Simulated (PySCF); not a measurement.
**Identify the compound**

Molecular formula: C6H9ClOSi2. Simulated spectra:

¹H NMR (300 MHz, computed): δ 6.94 (m, 1H), 6.53 (s, 1H), 5.62 (m, 1H), 5.49 (d, 1H), 5.09 (m, 2H), 5.02 (s, 3H).

¹³C{¹H} NMR (computed): δ 160.7 (C), 151.4 (CH), 144.6 (CH), 131.5 (C), 119.8 (CH), 118.1 (CH).

- shielding tensors at PBE0/pcSseg-1 (GIAO)
- structure optimised with GFN2-xTB
- run in PySCF 2.14
- one conformer, in vacuum, averaged over atoms made equivalent by symmetry, fast rotation or ring inversion, relativity neglected

δ = σ(ref) − σ, references computed at the same level: TMS for ¹H (σ = 31.72 ppm), ¹³C (σ = 186.93 ppm).

**Question.** Which of these isomers gave the spectra?
A. CC(=O)C#C[C@@H]1[SiH2][C@H]1[SiH2]Cl
B. C=C[Si@H](Cl)[SiH2]c1ccco1
C. [SiH3]O[SiH2]C1=CC=C/C1=C\Cl
D. [SiH3]OC1=CC=C[SiH2]/C1=C/Cl

**Answer.** D. 

- The formula gives 4 degrees of unsaturation (1 ring in the answer).
- 6 carbon signals for 6 carbons: no two carbons are equivalent.
- Carbon types of the structure: 2 × C, 4 × CH, leaving 5 H on heteroatoms.
- δC 160.7: alkene carbon bearing oxygen; an sp2 carbon further deshielded by the attached heteroatom.
- δC 151.4, 144.6, 118.1: alkene CH; an sp2 carbon of a C=C bond.
- δC 131.5: fully substituted alkene carbon; an sp2 carbon of a C=C bond.
- δC 119.8: β carbon of an enol-ether or enamine type C=C.
- δH 5.49: hydrogen on a β carbon of an enol-ether or enamine type C=C; a vinylic proton, deshielded by the sp2 carbon and the C=C anisotropy.

The others: C=C[Si@H](Cl)[SiH2]c1ccco1 would give 9 signals for carbon-bound and other non-exchanging H, not 6; CC(=O)C#C[C@@H]1[SiH2][C@H]1[SiH2]Cl would give 7 signals for carbon-bound and other non-exchanging H, not 6; [SiH3]O[SiH2]C1=CC=C/C1=C\Cl has carbons computed at 157.3, 150.8, 147.5, 140.7, 135.2, 131.6.

Carbons that carry Cl, above all several Cl atoms, come out too deshielded, partly because spin–orbit coupling is missing. Shifts are as computed. Against solution values, carbons near 30 ppm lie about +3 ppm off and those near 130 ppm about +5 ppm; carbons on Cl a further +6 ppm. Of 1309 compounds with measured shifts, 239 miss one by over three times the rms of a fit or turn the order of signals round; such compounds aren't used in these exercises. Multiplicities follow the n + 1 count of equivalent neighbours, as no J values were calculated; m marks all less simple cases, F and P coupling included.

Timing: 4 timed runs behind this (PBE0/pcSseg-1 NMR shielding; inputs of 19 atoms) took 72 s to 2.1 min of wall time each, on one thread of Arm Neoverse N1 or Arm Neoverse V1. The hosts were shared, so the times are rough.
